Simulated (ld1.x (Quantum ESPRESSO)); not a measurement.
# Pseudopotential generation for Zn (Z = 30): PAW, LDA (PZ), scalar-relativistic.

| Property | Result |
| --- | --- |
| Element | zinc (Zn) |
| Generator | ld1.x (Quantum ESPRESSO) 7.5 |
| Type | PAW |
| Functional | LDA (PZ) |
| Relativity | scalar-relativistic |
| Frozen core | [Ar] |
| Valence charge | 12 |
| Reference configuration | 3d10 4s2 4p0 |
| Partial waves | 4s (bound): rcut 1.80, rcutus 2.05 bohr; 4s channel at 3.05 Ry: rcut 1.80, rcutus 2.05 bohr; 4p (bound, empty): rcut 3.35, rcutus 3.65 bohr; 4p channel at 0.55 Ry: rcut 3.35, rcutus 3.65 bohr; 3d (bound): rcut 1.20, rcutus 1.45 bohr; 3d channel at -0.45 Ry: rcut 1.20, rcutus 1.45 bohr |
| Local potential | all-electron potential smoothed inside 3.50 bohr (lloc = -2) |
| Core correction | Bessel-smoothed model core inside 1.00 bohr |
| Augmentation charge | PSQ, inside the norm-conserving radii |

What the tests gave:

```
Cutoffs needed                            : 55 Ry and 90 Ry (the cutoffs (Ry, on a coarse ladder) from which the occupation-weighted sum of valence levels, in a spherical-Bessel basis at the reference potential, stays within 10 and 1 mRy of its value at 400 Ry)
Ghost test                                : no extra level below or beside the all-electron valence levels (s, p, d, f tested) (spherical-Bessel basis up to 400 Ry, 20 bohr box)
Largest excitation error                  : -2729 meV (all-electron minus pseudo) for 3d8 4s0 4p0, out of 7 test configurations
Lowest eigenvalue of the overlap operator : 0.26 (s channel)
Density cutoff estimated by the generator : 290 Ry
```

Generation and tests took about 1.7 s on one core of a shared server CPU.
